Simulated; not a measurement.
Born–Oppenheimer molecular dynamics of C$_{2}$H$_{8}$O$_{2}$Si$_{2}$ (14 atoms, charge 0, multiplicity 1). It starts from a relaxed structure.

These are results of an electronic-structure code, RKS PBE0-D4/STO-3G, not measurements.

```json
{
 "ensemble": "NVT, Langevin thermostat",
 "time step": "0.5 fs",
 "steps asked": "250",
 "set temperature": "700 K",
 "friction": "0.05 /fs",
 "seed": "137649"
}
```

Frames 1 fs apart, positions in Å, forces in eV/Å.

Velocities at 80 fs (Å/ps):

```
C -3.62 1.19 2.20
C -2.48 3.06 3.05
O -1.75 4.21 -9.05
Si 3.63 -4.83 1.60
O 0.75 -7.65 10.45
Si 1.45 -2.65 -3.88
H 15.17 -19.46 -23.35
H 34.26 15.88 57.59
H -8.09 25.07 28.75
H -11.42 -17.32 -41.73
H -4.52 -7.20 14.01
H 53.28 1.91 15.53
H 18.54 36.10 2.10
H -34.68 37.11 -8.83
```

```xyz
14
Properties=species:S:1:pos:R:3:forces:R:3 time_fs=80 energy_less_start_eV=1.253 T=688
C 0.384 -0.406 2.237 -2.62 -0.42 3.51
C 1.257 -0.146 1.061 3.11 -0.67 0.41
O 1.045 1.129 0.436 -1.26 -0.40 -2.61
Si 0.688 -0.345 -0.596 -2.29 2.13 -0.74
O -1.055 -0.612 -0.637 2.77 -0.83 1.74
Si -1.717 0.316 -1.821 -0.18 0.74 -3.13
H -0.742 -0.701 2.087 2.53 0.81 -0.45
H 0.374 0.523 2.901 -0.01 -1.16 -0.88
H 0.803 -1.217 2.863 -0.04 0.14 -0.14
H 2.373 -0.297 1.183 -0.98 -0.41 0.86
H 1.357 -0.224 -1.896 -0.03 -0.41 0.52
H -1.381 1.732 -1.750 -0.69 0.00 0.50
H -0.900 0.007 -3.056 -1.35 -0.06 0.63
H -3.163 -0.047 -1.852 1.05 0.54 -0.22
14
Properties=species:S:1:pos:R:3:forces:R:3 time_fs=81 energy_less_start_eV=1.308 T=683
C 0.380 -0.405 2.240 -1.65 0.60 4.24
C 1.255 -0.144 1.066 2.57 -0.57 0.05
O 1.043 1.132 0.428 -1.15 -0.62 -2.43
Si 0.690 -0.351 -0.594 -2.47 2.16 -0.59
O -1.054 -0.620 -0.625 2.45 -0.62 1.26
Si -1.716 0.312 -1.825 -0.22 1.09 -2.47
H -0.713 -0.713 2.060 1.79 0.88 -0.26
H 0.405 0.531 2.956 -0.40 -1.83 -1.81
H 0.793 -1.192 2.891 0.08 -0.24 -0.27
H 2.355 -0.320 1.144 -0.38 -0.35 1.16
H 1.356 -0.230 -1.889 0.04 -0.41 0.40
H -1.335 1.733 -1.730 -0.87 -0.33 0.48
H -0.891 0.038 -3.050 -1.30 -0.27 0.46
H -3.192 -0.012 -1.857 1.51 0.53 -0.22
14
Properties=species:S:1:pos:R:3:forces:R:3 time_fs=82 energy_less_start_eV=1.332 T=664
C 0.379 -0.401 2.246 0.00 1.16 4.86
C 1.253 -0.140 1.071 1.76 -0.47 -0.16
O 1.039 1.135 0.419 -1.03 -0.85 -2.25
Si 0.688 -0.357 -0.591 -2.40 2.20 -0.46
O -1.051 -0.630 -0.611 2.03 -0.39 0.72
Si -1.715 0.308 -1.829 -0.27 1.49 -1.53
H -0.665 -0.706 2.032 0.34 0.67 -0.19
H 0.436 0.535 2.997 -0.74 -2.08 -2.35
H 0.782 -1.180 2.921 0.07 -0.27 -0.60
H 2.326 -0.343 1.129 0.53 -0.32 1.29
H 1.354 -0.242 -1.886 0.05 -0.41 0.38
H -1.305 1.734 -1.709 -0.99 -0.62 0.45
H -0.903 0.073 -3.041 -1.03 -0.53 0.03
H -3.207 0.027 -1.863 1.68 0.42 -0.20
14
Properties=species:S:1:pos:R:3:forces:R:3 time_fs=83 energy_less_start_eV=1.316 T=648
C 0.378 -0.396 2.254 1.79 1.49 4.84
C 1.253 -0.136 1.074 1.01 -0.40 -0.26
O 1.036 1.140 0.411 -0.87 -1.13 -2.08
Si 0.682 -0.362 -0.589 -2.14 2.25 -0.31
O -1.047 -0.640 -0.597 1.54 -0.16 0.18
Si -1.715 0.305 -1.834 -0.29 1.67 -0.42
H -0.621 -0.688 2.007 -1.30 0.30 -0.25
H 0.464 0.524 3.008 -1.00 -1.79 -2.31
H 0.779 -1.169 2.938 0.04 -0.41 -0.74
H 2.302 -0.370 1.132 1.28 -0.26 1.27
H 1.352 -0.265 -1.884 0.03 -0.39 0.39
H -1.277 1.725 -1.688 -1.06 -0.68 0.45
H -0.926 0.105 -3.028 -0.63 -0.78 -0.57
H -3.209 0.067 -1.870 1.62 0.30 -0.19
14
Properties=species:S:1:pos:R:3:forces:R:3 time_fs=84 energy_less_start_eV=1.210 T=726
C 0.379 -0.389 2.263 2.53 1.02 4.02
C 1.254 -0.134 1.077 1.10 -0.43 -0.33
O 1.032 1.144 0.400 -0.67 -1.45 -1.83
Si 0.675 -0.367 -0.585 -1.84 2.26 -0.14
O -1.044 -0.649 -0.583 1.07 0.03 -0.30
Si -1.715 0.303 -1.838 -0.07 1.96 0.72
H -0.595 -0.674 1.973 -2.04 0.14 -0.16
H 0.482 0.503 2.990 -1.16 -0.96 -1.68
H 0.777 -1.162 2.945 -0.01 -0.51 -0.77
H 2.298 -0.401 1.144 1.16 -0.02 1.13
H 1.362 -0.300 -1.871 0.00 -0.36 0.34
H -1.248 1.721 -1.663 -1.16 -0.86 0.37
H -0.958 0.125 -3.019 -0.16 -0.97 -1.23
H -3.195 0.105 -1.885 1.24 0.16 -0.14
14
Properties=species:S:1:pos:R:3:forces:R:3 time_fs=85 energy_less_start_eV=1.059 T=700
C 0.380 -0.381 2.272 1.54 -0.29 2.23
C 1.254 -0.133 1.080 1.73 -0.51 -0.34
O 1.029 1.149 0.391 -0.50 -1.81 -1.58
Si 0.668 -0.370 -0.582 -1.50 2.27 0.07
O -1.040 -0.659 -0.570 0.62 0.16 -0.73
Si -1.716 0.302 -1.839 0.42 2.21 1.64
H -0.602 -0.655 1.939 -1.28 0.28 0.28
H 0.478 0.481 2.953 -1.07 0.42 -0.50
H 0.773 -1.155 2.949 -0.06 -0.63 -0.69
H 2.308 -0.428 1.168 0.48 0.33 0.88
H 1.379 -0.337 -1.852 -0.02 -0.34 0.25
H -1.224 1.719 -1.617 -1.24 -1.12 0.17
H -0.994 0.131 -3.021 0.19 -1.00 -1.64
H -3.174 0.141 -1.911 0.69 0.02 -0.06
14
Properties=species:S:1:pos:R:3:forces:R:3 time_fs=86 energy_less_start_eV=0.998 T=681
C 0.382 -0.376 2.279 0.43 -2.00 0.13
C 1.254 -0.133 1.079 2.21 -0.60 -0.10
O 1.024 1.154 0.384 -0.34 -2.07 -1.39
Si 0.661 -0.371 -0.579 -1.23 2.27 0.32
O -1.036 -0.669 -0.561 0.17 0.27 -1.10
Si -1.717 0.302 -1.842 1.33 2.21 1.96
H -0.613 -0.633 1.916 -0.55 0.28 0.62
H 0.452 0.460 2.912 -0.78 2.21 0.99
H 0.772 -1.155 2.945 -0.10 -0.65 -0.55
H 2.315 -0.452 1.200 -0.08 0.66 0.57
H 1.391 -0.366 -1.828 0.04 -0.33 0.04
H -1.208 1.713 -1.564 -1.27 -1.29 -0.08
H -1.028 0.124 -3.046 0.23 -0.87 -1.43
H -3.147 0.168 -1.938 -0.05 -0.08 0.03
14
Properties=species:S:1:pos:R:3:forces:R:3 time_fs=87 energy_less_start_eV=0.994 T=636
C 0.384 -0.373 2.286 -0.84 -3.14 -1.89
C 1.255 -0.131 1.076 2.35 -0.75 0.27
O 1.017 1.157 0.378 -0.18 -2.24 -1.26
Si 0.652 -0.372 -0.578 -0.85 2.28 0.60
O -1.030 -0.680 -0.553 -0.33 0.37 -1.43
Si -1.717 0.302 -1.843 2.28 1.85 1.47
H -0.631 -0.611 1.896 0.34 0.24 0.99
H 0.415 0.457 2.877 -0.53 3.51 2.13
H 0.772 -1.159 2.933 -0.08 -0.73 -0.23
H 2.313 -0.479 1.234 -0.34 0.94 0.23
H 1.400 -0.389 -1.806 0.11 -0.32 -0.17
H -1.216 1.702 -1.522 -1.14 -1.25 -0.29
H -1.053 0.097 -3.094 -0.06 -0.58 -0.51
H -3.123 0.194 -1.964 -0.72 -0.18 0.10
14
Properties=species:S:1:pos:R:3:forces:R:3 time_fs=88 energy_less_start_eV=0.906 T=596
C 0.387 -0.374 2.291 -1.68 -2.40 -2.23
C 1.259 -0.133 1.073 2.08 -0.79 0.62
O 1.012 1.159 0.372 -0.03 -2.35 -1.15
Si 0.644 -0.371 -0.577 -0.42 2.28 0.84
O -1.023 -0.690 -0.548 -0.85 0.45 -1.68
Si -1.717 0.302 -1.844 2.63 1.15 0.74
H -0.650 -0.591 1.889 0.99 0.10 1.19
H 0.376 0.487 2.859 -0.33 2.82 1.86
H 0.773 -1.167 2.927 -0.13 -0.58 -0.03
H 2.305 -0.497 1.271 -0.27 1.09 -0.08
H 1.399 -0.418 -1.792 0.18 -0.30 -0.35
H -1.241 1.683 -1.492 -0.90 -0.93 -0.38
H -1.073 0.068 -3.146 -0.36 -0.29 0.46
H -3.118 0.213 -1.983 -0.91 -0.24 0.18
14
Properties=species:S:1:pos:R:3:forces:R:3 time_fs=89 energy_less_start_eV=0.796 T=711
C 0.388 -0.378 2.295 -1.75 -0.15 -1.26
C 1.266 -0.139 1.069 1.45 -0.66 1.01
O 1.009 1.155 0.366 0.10 -2.36 -1.05
Si 0.636 -0.371 -0.575 -0.07 2.25 1.03
O -1.014 -0.697 -0.544 -1.40 0.50 -1.87
Si -1.718 0.303 -1.846 2.40 0.12 0.17
H -0.649 -0.571 1.888 0.90 -0.25 1.09
H 0.327 0.541 2.858 0.06 0.61 0.67
H 0.782 -1.177 2.928 -0.29 -0.25 0.01
H 2.294 -0.505 1.302 0.11 1.05 -0.28
H 1.385 -0.455 -1.780 0.33 -0.29 -0.57
H -1.284 1.654 -1.462 -0.54 -0.30 -0.39
H -1.098 0.035 -3.188 -0.49 0.01 1.17
H -3.122 0.227 -1.999 -0.80 -0.29 0.27
14
Properties=species:S:1:pos:R:3:forces:R:3 time_fs=90 energy_less_start_eV=0.845 T=723
C 0.387 -0.384 2.297 -1.34 1.93 0.00
C 1.275 -0.147 1.066 0.88 -0.49 1.29
O 1.007 1.148 0.358 0.22 -2.26 -0.91
Si 0.630 -0.369 -0.573 0.34 2.11 0.97
O -1.009 -0.704 -0.538 -1.83 0.56 -2.07
Si -1.717 0.306 -1.849 1.67 -1.03 -0.22
H -0.635 -0.557 1.899 0.23 -0.59 0.72
H 0.279 0.598 2.872 0.56 -1.52 -0.43
H 0.781 -1.194 2.931 -0.42 0.14 -0.05
H 2.291 -0.502 1.329 0.39 0.97 -0.41
H 1.383 -0.491 -1.773 0.31 -0.26 -0.56
H -1.336 1.626 -1.433 -0.14 0.49 -0.31
H -1.129 0.001 -3.219 -0.45 0.27 1.59
H -3.134 0.237 -2.018 -0.43 -0.32 0.38
14
Properties=species:S:1:pos:R:3:forces:R:3 time_fs=91 energy_less_start_eV=1.010 T=591
C 0.387 -0.389 2.300 -1.20 3.07 0.46
C 1.285 -0.154 1.064 0.18 -0.29 1.50
O 1.003 1.138 0.350 0.33 -2.06 -0.76
Si 0.624 -0.368 -0.570 0.89 1.87 0.66
O -1.005 -0.711 -0.533 -2.17 0.60 -2.22
Si -1.716 0.308 -1.849 0.54 -2.09 -0.38
H -0.627 -0.558 1.909 -0.12 -0.73 0.46
H 0.240 0.640 2.883 0.95 -2.72 -0.97
H 0.775 -1.210 2.927 -0.41 0.34 0.03
H 2.292 -0.486 1.353 0.73 0.82 -0.48
H 1.389 -0.527 -1.774 0.12 -0.20 -0.28
H -1.386 1.599 -1.403 0.21 1.30 -0.17
H -1.171 -0.025 -3.229 -0.21 0.43 1.60
H -3.154 0.240 -2.044 0.18 -0.33 0.55
```

Of the whole run (125 fs, mean temperature of the second half 770 K): A run of 0.12 ps of so small a system gives no equilibrium averages. Limits of this set-up: minimal basis.

The run took 9.2 min on 1 thread of Arm Neoverse V2, with other jobs on the host, peak memory 0.1 GiB.
